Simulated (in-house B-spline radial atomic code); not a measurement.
Ionisation energies with and without relativity, with size and susceptibility from the Dirac run. Dirac energy differences include first-order Breit, QED and recoil terms. NIST's values go from ground level to ground level; the uncertainty of those that are theory runs from under 0.1 % in few-electron ions to several per cent in heavy many-electron ones. Computed with a B-spline radial code for spherical atoms: non-relativistic Hartree-Fock and Dirac-Hartree-Fock, averages of the configuration (point nuclei without relativity, finite nuclei with it).

| ion | configuration | configuration after | ionisation non-relativistic (eV) | ionisation Dirac Breit and QED (eV) | tabulated value (eV) | tabulated kind | radius at density 0.001 (bohr) | diamagnetic susceptibility (10⁻⁶ cm³/mol) |
| --- | --- | --- | --- | --- | --- | --- | --- | --- |
| Mg2+ | [He] 2s2 2p6 | [He] 2s2 2p5 | 78.65 | 78.61 | 80.1436 | measured | 2.174 | -3.7304 |
| Cl2+ | [Ne] 3s2 3p3 | [Ne] 3s2 3p2 | ? | ? | ? | semi-empirical | ? | ? |
| Ti2+ | [Ar] 3d2 | [Ar] 3d1 | 25.67 | 25.52 | 27.49171 | measured | 3.107 | -13.074 |
| Cr2+ | [Ar] 3d4 | [Ar] 3d3 | ? | ? | ? | measured | ? | ? |
| Sb2+ | [Kr] 4d10 5s2 5p1 | [Kr] 4d10 5s2 | 23.92 | 24.04 | 25.3235 | measured | 3.927 | -30.346 |
| Lu2+ | [Xe] 4f14 6s1 | [Xe] 4f14 | 18.71 | 19.94 | 20.9594 | measured | 4.128 | -34.173 |
| Cm2+ | [Rn] 5f8 | [Rn] 5f7 | 27.29 | 20.10 | 20.1 | semi-empirical | 3.638 | -43.64 |
| Db2+ | [Rn] 5f14 6d2 7s1 | [Rn] 5f14 6d2 | 18.62 | 22.94 | 23.1 | tabulated theory | 4.152 | -47.849 |

(1) Fill in the row of Cl2+.

(2) Fill in the row of Cr2+.

Results:

(1) ionisation non-relativistic (eV): 37.29; ionisation Dirac Breit and QED (eV): 37.28; tabulated value (eV): 39.8; radius at density 0.001 (bohr): 3.298; diamagnetic susceptibility (10⁻⁶ cm³/mol): -12.344.

(2) ionisation non-relativistic (eV): 28.94; ionisation Dirac Breit and QED (eV): 28.75; tabulated value (eV): 30.959; radius at density 0.001 (bohr): 3.058; diamagnetic susceptibility (10⁻⁶ cm³/mol): -12.988.

Cost: 32 timed runs behind this needed 0.02 to 2.4 s of wall time each (median 0.47 s), on one thread (processor not recorded).
